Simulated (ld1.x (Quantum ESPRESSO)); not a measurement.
**astatine (At): variants of one TM potential**

Base potential:

ld1.x (Quantum ESPRESSO) 7.5 input, shortened:

```
&input
   title='At', zed=85., rel=1, dft='PBE', iswitch=3,
   config='[Xe] 4f14 5d10 6s2 6p3'
 /
 &inputp
   pseudotype=2, tm=.true., lloc=-2, rcloc=1.10,
   nlcc=.true., new_core_ps=.true., rcore=0.55
 /
3
6S  1  0   2.00   0.00  1.40  1.40  0.0
6P  2  1   3.00   0.00  1.85  1.85  0.0
5D  3  2  10.00   0.00  1.15  1.15  0.0
 &test
   configts(1)='5d10 6s2 6p3'
 /
```

All-electron outer shells of the reference configuration (PBE, scalar-relativistic, ld1.x):

| shell | level (eV) | outermost node (bohr) | outermost maximum (bohr) |
| --- | --- | --- | --- |
| 5p | -135.97 | 0.46 | 0.82 |
| 5d | -58.65 | 0.49 | 0.97 |
| 6s | -37.24 | 0.93 | 1.68 |
| 6p | -23.07 | 1.07 | 2.08 |

Cutoffs, loose and tight: the cutoffs (Ry, on a coarse ladder) from which the occupation-weighted sum of valence levels, in a spherical-Bessel basis at the reference potential, stays within 10 and 1 mRy of its value at 400 Ry. They do not see the model core or the augmentation charge, which bear on the density cutoff. Test errors are all-electron minus pseudo excitation energies from the reference, over the configurations 5d10 6s2 6p5; 5d10 6s2 6p4; 5d10 6s2 6p2; 5d10 6s2 6p1; 5d10 6s2 6p5.3; 5d10 6s1 6p5; 5d10 6s1 6p6. A dash means not determined; rows that change the core or the reference have their own tests. The largest error is taken over the tests solved by every variant that gives reliable tests at all: 5d10 6s1 6p5; 5d10 6s1 6p6; 5d10 6s2 6p2.

A true bound ghost makes a file unfit for plane-wave use even where its test errors are small: the radial tests pick states by their node count and pass the ghost by. Where a test does run into it, the solver fails or the error is huge.

| change | outcome | cutoff, loose | cutoff, tight | bound ghosts | largest test error (meV) |
| --- | --- | --- | --- | --- | --- |
| base | generated | 110 Ry | 200 Ry | s, p | -16 |
| local potential all-electron potential smoothed inside 1.10 bohr (lloc = -1) | generated | 110 Ry | 180 Ry | s, p | -11 |
| wave 6p (bound): rc 1.85 bohr becomes 6p (bound): rc 1.16 bohr | failed: run_pseudo: Errors in PS-KS equation | – | – | – | – |
| wave 5d (bound): rc 1.15 bohr becomes 5d (bound): rc 1.26 bohr | generated | 100 Ry | 180 Ry | s, p | -16 |
| wave 6s (bound): rc 1.40 bohr becomes 6s (bound): rc 1.22 bohr | generated | 160 Ry | 300 Ry | s, p | -91 |
| core correction Bessel-smoothed model core inside 0.94 bohr | generated | 110 Ry | 200 Ry | s, p | -16 |
| all radii but the core radius scaled by about 1.10 (s 1.54, p 2.04, d 1.26 bohr); local potential all-electron potential smoothed inside 1.22 bohr (lloc = -2) | generated | 100 Ry | 120 Ry | s, p | -33 |
| functional LDA (PZ) | generated | 110 Ry | 200 Ry | s, p | -15 |
| core correction none | generated | 110 Ry | 200 Ry | s, p | -14 |
| local potential the d channel | generated | 110 Ry | 200 Ry | s, p | -24 |

Problem. What comes out with this change to the base: local potential all-electron potential smoothed inside 1.46 bohr (lloc = -2)?

Solution. outcome: generated; cutoff, loose: 110 Ry; cutoff, tight: 200 Ry; bound ghosts: s; largest test error (meV): -18.

Problem. What comes out with this change to the base: reference 5d10 6s2 6p4.5?

Solution. outcome: generated; cutoff, loose: 110 Ry; cutoff, tight: 180 Ry; bound ghosts: s, p; largest test error (meV): -318.

Time and hardware: 12 timed runs behind this (1 unconverged or failed) lasted 0.79 to 3 s of wall time each (median 1.8 s), on one thread (processor not recorded).
